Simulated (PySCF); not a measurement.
Work out the structure from these simulated measurements.

Elements present: C, H, N, P and Si. Monoisotopic mass: 119.0320 u.

- UV, first state: lowest singlet excitation: 5.56 eV (223 nm, f = 0.018) [TDDFT CAM-B3LYP/def2-SVPD]
- Rotational structure: rotational constants A, B, C: 3.639, 1.423, 1.050 GHz [GFN2-xTB]
- 13C NMR: chemical shifts (computed TMS as zero) by class: 145.6 (1 C), 85.4 (1 C), 34.8 (1 C) ppm [GIAO PBE0/pcSseg-1]
- Triplet: lowest triplet excitation (Tamm–Dancoff): 4.26 eV [TDA CAM-B3LYP/def2-SVPD]
- NMR, other nuclei: isotropic shieldings of nuclei other than C and H, by class: 199 (1 N), 376 (1 Si), 623 (1 P) ppm [GIAO PBE0/pcSseg-1]
- 1H NMR: chemical shifts (computed TMS as zero) by class: 6.32 (1 H), 5.30 (2 H), 4.01 (1 H), 3.94 (1 H), 2.72 (3 H), 1.07 (2 H) ppm [GIAO PBE0/pcSseg-1]
- Polarisability: 99.8 au [CAM-B3LYP/def2-SVPD]

Gas-phase values; electronic properties from PySCF, density fitting. Levels stand in brackets. One conformer (not necessarily the lowest) at the GFN2-xTB geometry, without solvent, vibrations or thermal averaging. NMR values are class means; diastereotopic atoms form classes of their own.

Question: Which formula fits the mass and the elements?

Answer: C3H10NPSi (calculated 119.0320). No other formula that holds each of these elements comes within 0.0003 u with a fitting electron parity and a possible valence count.

Question: What is the compound? Reason from the data.

Answer: Numbering: `[CH2:1]=[CH:2][N:3]([CH3:4])[SiH2:5][PH2:6]`. 3 carbons fall into 3 classes; from least to most shielded: vinylic carbon bearing nitrogen [C2] (145.6 ppm), terminal =CH2 carbon [C1] (85.4 ppm), N-methyl carbon [C4] (34.8 ppm). Hydrogen classes from least to most shielded: 1 H on a vinylic carbon bearing nitrogen, C2 (6.32 ppm), 2 H on an SiH2 silicon, Si5 (5.30 ppm), 1 H on a terminal =CH2 carbon, C1 (4.01 ppm), 1 H on a terminal =CH2 carbon, C1 (3.94 ppm), 3 H on an N-methyl carbon, C4 (2.72 ppm), 2 H on a three-coordinate phosphorus, P6 (1.07 ppm). The other shieldings belong to: 199 ppm, silicon-bound nitrogen [N3]; 376 ppm, SiH2 silicon [Si5]; 623 ppm, three-coordinate phosphorus [P6]. By its constants the optimised geometry is an asymmetric top. Structure: `C=CN(C)[SiH2]P`. Computed isomers that give other values at the same levels: `CP1(=N[SiH3])CC1` (13C chemical shifts (computed TMS as zero) by class: 18.5 (1 C), 9.2 (2 C) ppm); `[H]/P=C(/[SiH3])N(C)C` (13C chemical shifts (computed TMS as zero) by class: 200.7 (1 C), 46.0 (2 C) ppm); `C[P@@]1(=N)C[C@H]1[SiH3]` (13C chemical shifts (computed TMS as zero) by class: 22.7 (1 C), 20.0 (1 C), 0.8 (1 C) ppm). The assignments are read from this structure; whether some other isomer fits the data as well wasn't checked.

Conformer computed: `[CH2:1]=[CH:2][N:3]([CH3:4])[SiH2:5][PH2:6]`: C1–C2–N3–C4 -1°, C2–N3–Si5–P6 -1°, H–P6–Si5–N3 -78°, H–P6–Si5–N3 -171°.

Wall times with 16 atoms in the input: PBE0/pcSseg-1 NMR shielding (4 runs), 21 to 62 s each; TDDFT CAM-B3LYP/def2-SVPD, 48 s. They ran on one thread of various Arm Neoverse processors (where recorded). The times give a sense of scale, and aren't a controlled comparison. Some hosts were shared with other jobs, which can slow a run.
